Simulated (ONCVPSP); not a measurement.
PBEsol ONCV dataset for Sn, scalar-relativistic all-electron reference.

- Element: Sn (Z = 50)
- Generator: ONCVPSP 4.0.1
- Type: optimised norm-conserving Vanderbilt (ONCV)
- Functional: PBEsol
- Relativity: scalar-relativistic
- Frozen core: [Kr]
- Valence charge: 14
- Reference configuration: 4d10 5s2 (charge +2)
- Partial waves: 5s: rc 1.50 bohr, ncon 5, nbas 8, qcut 4.9 1/bohr, 2 projectors, debl 3.3 Ha; p scattering state at 0.38 Ha: rc 1.45 bohr, ncon 4, nbas 8, qcut 5.3 1/bohr, 2 projectors, debl 2.2 Ha; 4d: rc 1.55 bohr, ncon 3, nbas 8, qcut 11.8 1/bohr, 2 projectors, debl 3.1 Ha; f scattering state at 0.05 Ha: rc 1.55 bohr, ncon 3, nbas 6, qcut 6.4 1/bohr, 2 projectors, debl 2 Ha
- Local potential: polynomial inside 1.10 bohr (lpopt 2, dvloc0 0 Ha)
- Core correction: Teter function, fcfact 5.25, rcfact 1.55

All-electron outer shells of the reference configuration (PBEsol, scalar-relativistic, ld1.x):

```tsv
shell	level (eV)	outermost node (bohr)	outermost maximum (bohr)
4p	-107.06	0.41	0.79
4d	-43.20	0.39	0.88
5s	-26.16	0.98	1.94
```

(1) Does this generation succeed?

Answers

(1) No. ONCVPSP 4.0.1 stopped with "optimize: ERROR ps0norm > uunorm, code will stop": the continuity conditions at rc already need more norm inside rc than the all-electron wave has, so norm conservation cannot be met. It happened in the s channel.

Run time: the ONCVPSP run behind this lasted 0.24 s of wall time on one thread (processor not recorded).
